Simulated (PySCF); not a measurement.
Geometry (Å), atoms numbered from 1 in this order:
```xyz
13

C     2.542   -0.664   -0.080
Si    1.437    0.051    1.239
C    -0.289    0.217    0.510
N    -1.338    0.312    0.035
Ga   -3.288    0.458   -0.834
H     3.566   -0.774    0.310
H     2.181   -1.654   -0.395
H     2.574   -0.006   -0.961
H     1.810    1.429    1.655
H     1.268   -0.833    2.423
H    -3.989    1.231    0.351
H    -3.560   -1.091   -0.984
H    -2.884    1.272   -2.126
```

Geometry: PBE0-D3(BJ)/def2-SVP; GIAO absolute shieldings from PySCF 2.14, gas phase, non-relativistic, averaged over equivalent atoms.

At PBE0/STO-3G (50 basis functions, 6.6 s wall time on 1 thread of an Arm Neoverse V1, shared host):
| atoms | σ (ppm) |
| --- | --- |
| C3 | 39.8 |
| C1 | 237.2 |
| Si2 | 568.0 |
| N4 | 26.9 |
| Ga5 | -2570.4 |
| H9/H10 | 28.81 |
| H11/H12/H13 | 31.11 |
| H6/H7/H8 | 31.38 |

Estimate the result of repeating the calculation with LC-wPBE/pcSseg-1.

Answers


| atoms | σ at LC-wPBE/pcSseg-1 | change |
| --- | --- | --- |
| C3 | 51.9 | +12.1 |
| C1 | 197.3 | -39.9 |
| Si2 | 414.7 | -153.3 |
| N4 | -34.6 | -61.5 |
| Ga5 | 1521.6 | +4092.0 |
| H9/H10 | 27.02 | -1.79 |
| H11/H12/H13 | 27.24 | -3.87 |
| H6/H7/H8 | 30.75 | -0.63 |

The largest change is at Ga5 (Ga bonded to N, 3 H). Cost: 156 basis functions, 36 s wall time on 1 thread of an Arm Neoverse V1, shared host.

Relativistic effects, spin–orbit coupling among them, are left out; they matter for Ga and for the light atoms bonded to it.
